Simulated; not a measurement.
Compare A (`[SiH3]C[SiH]1CC1`) with its isomer B (`C[SiH]1C[SiH2]C1`).

Program: an electronic-structure code. Geometries: PBE0-D4/def2-TZVP. ΔE: electronic, gas phase. CCSD(T)/CBS is the MP2 limit (def2-TZVPP, def2-QZVPP) plus CCSD(T) − MP2 in def2-TZVPP, frozen cores. Functionals use def2-TZVPP. B3LYP here is the variant with VWN-RPA as its local correlation; programs differ in this. One conformer a species, not always the lowest.

A:

Z-matrix (Å, degrees):
```
Si
C 1 1.874
H 1 1.488 2 110.2
H 1 1.486 2 110.0 3 119.6
H 1 1.489 2 111.2 3 -120.1
Si 2 1.863 1 113.4 3 -54.2
H 2 1.095 1 108.9 3 -175.0
H 2 1.095 1 109.4 3 68.1
C 6 1.843 2 120.2 1 -80.3
C 6 1.843 2 121.5 1 -139.1
H 6 1.480 2 114.1 1 68.7
H 9 1.085 6 120.2 2 145.5
H 9 1.086 6 119.4 2 -0.6
H 10 1.086 6 119.5 2 -2.2
H 10 1.085 6 119.9 2 -148.2
```

B:

```xyz
15

C    -0.7752    1.4937    1.5151
Si   -0.3819   -0.1252    0.6708
C     1.4273   -0.4168    0.1884
Si    0.7750   -1.0362   -1.4746
C    -0.9332   -0.3008   -1.1337
H    -0.3118    1.5384    2.5040
H    -0.4046    2.3375    0.9277
H    -1.8544    1.6143    1.6399
H    -0.8953   -1.2627    1.4875
H     2.0280   -1.0929    0.7949
H     1.9690    0.5275    0.0766
H     1.4782   -0.5255   -2.6853
H     0.7395   -2.5231   -1.5417
H    -1.0489    0.6759   -1.6137
H    -1.8120   -0.9041   -1.3559
```

Task: Which isomer does CCSD(T)/CBS put lower? Give the gap. (Best estimate.)

Result: The calculation gave: B, by 140.9 kJ/mol.

Task: Give E(B) − E(A) in kJ/mol with B3LYP-D4, B2PLYP, CCSD(T)/def2-TZVPP, r2SCAN-D4, HF/def2-TZVPP, CCSD/def2-TZVPP, MP2/def2-TZVPP. (Estimate.)

Result: The calculation gave: B3LYP-D4 -136.1, B2PLYP -136.1, CCSD(T)/def2-TZVPP -137.6, r2SCAN-D4 -139.8, HF/def2-TZVPP -137.1, CCSD/def2-TZVPP -138.1, MP2/def2-TZVPP -141.2. None reverses the order clearly.

Largest T1 diagnostic: 0.011.

The D4 term adds −4.2 kJ/mol with B3LYP and −2.1 kJ/mol with PBE0; it sums over pairs of atoms, weighted by their polarisabilities, and B3LYP, whose exchange is more repulsive, gets the larger term. From PBE to PBE0 (25 % exact exchange), in def2-TZVPP and without D4, E(B) − E(A) moves by −6.2 kJ/mol.

Wall times of runs on species here (15 atoms): PBE0-D4/def2-TZVPP single point (2 runs), 3.7 to 6 s each; r2SCAN-D4/def2-TZVPP single point (2 runs), 5.5 to 8.5 s each; B3LYP-D4/def2-TZVPP single point (2 runs), 6.5 to 10 s each; MP2/def2-QZVPP single point (2 runs), 30 to 60 s each; PBE0-D4/def2-TZVP relaxation (2 runs), 37 to 60 s each; CCSD(T)/def2-TZVPP single point (2 runs), 9.5 to 22 min each. They ran on 4 threads of AMD EPYC 7B13 or Arm Neoverse V1. The hosts were shared, and the program was a development build.
